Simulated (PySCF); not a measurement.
Series: adamantane-like sesquioxide and sesquichalcogenide cages. All species are isolated molecules in the gas phase. Each species was relaxed from one start; no search for lower structures was made at this level. Multiplicities of some members were assumed. In the def2 sets, heavy atoms carry core potentials.

Method: PySCF with PBE-D3(BJ)/def2-SVP // B3LYP-D3(BJ)/def2-SVP. 

```json
[
 {"species": "Bi4O6", "dipole moment (D)": "?", "HOMO–LUMO gap (eV)": "3.80", "LUMO (eV)": "-2.00"},
 {"species": "In4O6", "dipole moment (D)": "0.00", "HOMO–LUMO gap (eV)": "0.74", "LUMO (eV)": "?"},
 {"species": "Al4O6", "dipole moment (D)": "0.00", "HOMO–LUMO gap (eV)": "2.47", "LUMO (eV)": "-3.80"},
 {"species": "P4O6", "dipole moment (D)": "0.00", "HOMO–LUMO gap (eV)": "4.57", "LUMO (eV)": "?"},
 {"species": "Sb4S6", "dipole moment (D)": "0.00", "HOMO–LUMO gap (eV)": "2.70", "LUMO (eV)": "-3.43"},
 {"species": "As4Se6", "dipole moment (D)": "?", "HOMO–LUMO gap (eV)": "2.47", "LUMO (eV)": "-3.42"}
]
```

Question: Fill in the missing entries.

Answer: 
- Bi4O6, dipole moment (D): 0.00
- In4O6, LUMO (eV): -5.33
- P4O6, LUMO (eV): -2.35
- As4Se6, dipole moment (D): zero by the tetrahedral symmetry of the cage (the computed 0.01 is numerical residue)
